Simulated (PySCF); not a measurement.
One of the candidates below gave these computed data.

All candidates are C5H5NO.

| technique | computed result |
| --- | --- |
| NMR, other nuclei | isotropic shieldings of nuclei other than C and H, by class: -38 (1 N), 181 (1 O) ppm [GIAO PBE0/pcSseg-1] |
| 13C NMR | chemical shifts (computed TMS as zero) by class: 169.4 (1 C), 154.3 (1 C), 145.3 (1 C), 120.6 (1 C), 111.7 (1 C) ppm [GIAO PBE0/pcSseg-1] |
| Couplings | largest of the computed one-bond spin–spin couplings (means over like bonds): 13C–1H +182.4, 13C–1H +170.6, 13C–1H +169.2, 13C–1H +166.7, 17O–1H -80.0, 13C–13C +76.7, 13C–13C +64.2, 13C–13C +62.4 Hz [B3LYP/pcJ-1, spin–dipole term left out] |
| Rotational structure | rotational constants A, B, C: 5.904, 2.791, 1.895 GHz [GFN2-xTB] |
| Dipole | 1.21 D [PBE0/pcSseg-1] |
| 1H NMR | chemical shifts (computed TMS as zero) by class: 8.40 (1 H), 7.91 (1 H), 6.95 (1 H), 6.88 (1 H), 5.67 (1 H) ppm [GIAO PBE0/pcSseg-1] |

The electronic properties come from PySCF, for the isolated species, density fitting. Levels stand in brackets. Isolated species at its GFN2-xTB geometry (one conformer only). NMR classes are plain means over equivalent atoms (diastereotopic ones count apart unless rotation or inversion swaps them), as if these changed places fast.

Question: Which candidate is it?
A. `N#CC/C=C/C=O`
B. `C#C/C=C\NC=O`
C. `Oc1ccccn1`
D. `C=Nc1ccoc1`
E. `[H]/N=C\C1=CCC1=O`

Answer: C. It is `Oc1ccccn1`. Numbering: `[OH:1][c:2]1[cH:3][cH:4][cH:5][cH:6][n:7]1`. Its formula, C5H5NO, gives 4 degrees of unsaturation: 1 ring and 3 π bonds in the structure found (Kekulé form). 5 carbons fall into 5 classes; from least to most shielded: aromatic carbon bearing oxygen [C2] (169.4 ppm), aromatic CH next to a ring nitrogen [C6] (154.3 ppm), aromatic CH carbon [C4] (145.3 ppm), aromatic CH carbon [C5] (120.6 ppm), aromatic CH carbon [C3] (111.7 ppm). Hydrogen classes from least to most shielded: 1 H on an aromatic CH next to a ring nitrogen, C6 (8.40 ppm), 1 H on an aromatic CH carbon, C4 (7.91 ppm), 1 H on an aromatic CH carbon, C5 (6.95 ppm), 1 H on an aromatic CH carbon, C3 (6.88 ppm), 1 H on a phenol-type oxygen, O1 (5.67 ppm). The other shieldings belong to: -38 ppm, pyridine-type nitrogen [N7]; 181 ppm, phenol-type oxygen [O1]. The couplings run between: +182.4 Hz, aromatic CH next to a ring nitrogen [C6] and its hydrogen; +170.6 Hz, aromatic CH carbon [C3] and its hydrogen; +169.2 Hz, aromatic CH carbon [C5] and its hydrogen; +166.7 Hz, aromatic CH carbon [C4] and its hydrogen; -80.0 Hz, phenol-type oxygen [O1] and its hydrogen; +76.7 Hz, aromatic carbon bearing oxygen [C2] and aromatic CH carbon [C3]; +64.2 Hz, aromatic CH carbon [C3] and aromatic CH carbon [C4]; +62.4 Hz, aromatic CH carbon [C5] and aromatic CH next to a ring nitrogen [C6]. The optimised geometry has point group Cs and is an asymmetric top.

The others, at the same levels:
- `N#CC/C=C/C=O` fails: its computed 13C shifts are 195.9 (1 C), 153.2 (1 C), 144.2 (1 C), 119.3 (1 C), 23.6 (1 C) ppm, 1H shifts are 9.83 (1 H), 6.59 (1 H), 6.30 (1 H), 3.27 (2 H) ppm and rotational constant A is 11.513 GHz (against 5.904 GHz).
- `C=Nc1ccoc1` fails: its computed 13C shifts are 153.1 (1 C), 148.3 (1 C), 148.2 (1 C), 130.3 (1 C), 118.8 (1 C) ppm, 1H shifts are 7.85 (1 H), 7.48 (1 H), 7.38 (1 H), 7.32 (1 H), 6.87 (1 H) ppm and rotational constant A is 8.274 GHz (against 5.904 GHz).
- `[H]/N=C\C1=CCC1=O` fails: its computed 13C shifts are 192.1 (1 C), 166.5 (1 C), 163.2 (1 C), 152.4 (1 C), 51.0 (1 C) ppm, 1H shifts are 12.14 (1 H), 8.24 (1 H), 8.20 (1 H), 3.27 (2 H) ppm and rotational constant A is 4.810 GHz (against 5.904 GHz).
- `C#C/C=C\NC=O` fails: its computed 13C shifts are 158.5 (1 C), 141.3 (1 C), 95.2 (1 C), 91.0 (1 C), 82.2 (1 C) ppm, 1H shifts are 8.22 (1 H), 7.66 (1 H), 7.37 (1 H), 5.03 (1 H), 3.15 (1 H) ppm and rotational constant A is 9.448 GHz (against 5.904 GHz).

Each candidate is one conformer, not necessarily the lowest. The conformers computed, where there is a choice (atom-mapped SMILES and torsion angles):
- `[OH:1][c:2]1[cH:3][cH:4][cH:5][cH:6][n:7]1`: H–O1–C2–C3 180°
- `[N:1]#[C:2][CH2:3]/[CH:4]=[CH:5]/[CH:6]=[O:7]`: C2–C3–C4–C5 -122°, C4–C5–C6–O7 178°
- `[CH2:1]=[N:2][c:3]1[cH:4][cH:5][o:6][cH:7]1`: C1–N2–C3–C4 -149°
- `[H]/[N:1]=[CH:2]\[C:3]1=[CH:4][CH2:5][C:6]1=[O:7]`: N1–C2–C3–C4 180°
- `[CH:1]#[C:2]/[CH:3]=[CH:4]\[NH:5][CH:6]=[O:7]`: C3–C4–N5–C6 180°, C4–N5–C6–O7 0°

Timing: 10 timed runs behind this (inputs of 12 atoms) took 11 to 65 s of wall time each (median 34 s), on one thread (processor not recorded). For example: PBE0/pcSseg-1 NMR shielding (5 runs), 11 to 48 s each; B3LYP/pcJ-1 indirect spin-spin coupling, 41 s. The times give a sense of scale, and aren't a controlled comparison.
